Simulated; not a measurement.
All-electron atom: U57+ in [Ar] 3d10 4s2 4p5 (the NIST ground configuration).

Method: Dirac Kohn-Sham, relativistic LDA (MacDonald-Vosko exchange, VWN5 correlation), spin-unpolarised, spherical densities, finite nucleus; open shells fill j = l - 1/2 first; Fermi nuclear charge, rms radius 5.8571 fm; computed with a radial shooting solver on a logarithmic mesh with Libxc functionals.

Energy parts (Ry):
total: -50801.8823
kinetic: 62893.4826
electron-nucleus: -122160.7918
Hartree: 8997.7467
exchange-correlation: -532.3198

Orbitals (lengths in bohr, moments of r in powers of bohr; <r^-3> diverges for s and p1/2; r(max) is where P^2 peaks):
orbital  occ.  eigenvalue (Ry)      <r>    r(max)  <r^-3>  small-component weight
1s1/2       2        -8672.915  0.01373  0.008182       -                1.26e-01
2s1/2       2        -1815.006  0.05676   0.04880       -                2.98e-02
2p1/2       2        -1761.575  0.04594   0.03482       -                3.00e-02
2p3/2       4        -1484.146  0.05606   0.04369   35050                2.54e-02
3s1/2       2        -626.1282   0.1457    0.1366       -                1.06e-02
3p1/2       2        -602.2688   0.1366    0.1263       -                1.05e-02
3p3/2       4        -535.8980   0.1537    0.1434    9074                9.23e-03
3d3/2       4        -498.7921   0.1321    0.1098    1623                9.08e-03
3d5/2       6        -485.0359   0.1372    0.1143    1253                8.75e-03
4s1/2       2        -300.7614   0.2906    0.2883       -                4.77e-03
4p1/2       2        -290.1484   0.2851    0.2821       -                4.69e-03
4p3/2       3        -267.5270   0.3098    0.3088    3216                4.28e-03

The highest occupied level is 4p3/2 at -3639.9 eV. Summed over all electrons, <r^2> = 1.146 bohr^2, which gives a Langevin (diamagnetic) susceptibility term of -0.908 x 10^-6 cm^3/mol. For comparison, the ionisation energy in NIST's Atomic Spectra Database is 3675 eV (theoretical). In exact Kohn-Sham theory the highest level is minus the ionisation energy; the functional's error, spin-orbit coupling or QED terms that a run lacks, the filling of open shells and the uncertainty of a tabulated value can all part the two. The electron density at the nucleus is 6.034e+06 e/bohr^3.

Beside tabulated values, note that spin-unpolarised runs miss the spin-polarisation part of the exchange energy of open shells.

Cost: the calculation behind this took 0.09 s (wall time) on one thread (processor not recorded).
